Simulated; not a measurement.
A nudged elastic band was laid between two geometries of C3H6N2OSi (13 atoms, charge 0, multiplicity 1).

These are results of an electronic-structure code, RKS PBE0-D4/def2-SVP, not measurements.

```yaml
movable_images: 5
climbing_image: yes
spring: 5.0 eV/Å²
optimiser: quadratic models (default)
start_path: through a guess of the saddle point
force_threshold: 0.05 eV/Å
iteration_limit: 60
end_points: relaxed
```

First end point:

```xyz
13
Properties=species:S:1:pos:R:3
C -0.854 -2.976 1.106
N 0.099 -2.787 0.300
Si 0.668 -1.291 -0.353
O -0.291 -0.027 0.274
C -0.088 1.215 -0.080
C 0.060 2.380 -0.377
N 0.286 3.659 -0.759
H -1.484 -2.166 1.525
H -1.107 -3.999 1.442
H 2.078 -1.083 0.067
H 0.527 -1.316 -1.832
H -0.473 4.084 -1.284
H 0.600 4.273 -0.013
```

Last end point:

```xyz
13
Properties=species:S:1:pos:R:3
C -0.819 -3.006 1.089
N 0.127 -2.774 0.286
Si 0.641 -1.248 -0.344
O -0.357 -0.029 0.305
C -0.191 1.229 -0.010
C -0.078 2.407 -0.269
N 0.008 3.733 -0.528
H -1.477 -2.224 1.519
H -1.037 -4.043 1.409
H 2.045 -0.996 0.071
H 0.496 -1.256 -1.823
H -0.198 3.995 -1.487
H 0.861 4.177 -0.203
```

(1) What changes between the two ends?

(2) What energy profile does the band end with?

(3) What is the geometry of the highest image?

(4) What are the harmonic wavenumbers there?

Answers

(1) No bond is made or broken. The height of N7 over the plane of its neighbours goes from 0.29 to -0.29 Å.

(2) The forces met the threshold. The highest image is number 3 of 0 to 6, 1.1 kcal/mol above the first end and 0.9 kcal/mol above the last; the last end lies 0.2 kcal/mol above the first. A vibrational analysis at the climbing image gives one clearly imaginary mode, 440i cm⁻¹: a first-order saddle point.

```json
{"image": "0", "path coordinate (Å)": "0.00", "energy (kcal/mol)": "0.0", "height of N7 over the plane of its neighbours (Å)": "0.29"}
{"image": "1", "path coordinate (Å)": "0.16", "energy (kcal/mol)": "0.0", "height of N7 over the plane of its neighbours (Å)": "0.28"}
{"image": "2", "path coordinate (Å)": "0.32", "energy (kcal/mol)": "0.5", "height of N7 over the plane of its neighbours (Å)": "0.16"}
{"image": "3", "path coordinate (Å)": "0.49", "energy (kcal/mol)": "1.1", "height of N7 over the plane of its neighbours (Å)": "0.00"}
{"image": "4", "path coordinate (Å)": "0.61", "energy (kcal/mol)": "0.8", "height of N7 over the plane of its neighbours (Å)": "-0.14"}
{"image": "5", "path coordinate (Å)": "0.74", "energy (kcal/mol)": "0.2", "height of N7 over the plane of its neighbours (Å)": "-0.25"}
{"image": "6", "path coordinate (Å)": "0.87", "energy (kcal/mol)": "0.2", "height of N7 over the plane of its neighbours (Å)": "-0.29"}
```

(3) 
```xyz
13
Properties=species:S:1:pos:R:3
C -0.834 -3.011 1.085
N 0.117 -2.786 0.286
Si 0.648 -1.262 -0.335
O -0.337 -0.034 0.320
C -0.149 1.215 -0.024
C -0.010 2.386 -0.312
N 0.148 3.673 -0.642
H -1.485 -2.223 1.514
H -1.066 -4.046 1.400
H 2.055 -1.030 0.083
H 0.504 -1.261 -1.814
H -0.344 4.074 -1.426
H 0.773 4.271 -0.122
```

(4) 440i, 36, 49, 118, 162, 171, 235, 247, 361, 397, 456, 483, 687, 706, 729, 751, 896, 947, 956, 1102, 1129, 1216, 1426, 1510, 1591, 1801, 2275, 2278, 2444, 3012, 3102, 3640, 3756 cm⁻¹.

Run time: 7.9 min on 2 threads of Arm Neoverse V1 (shared host), peak memory 0.35 GiB.
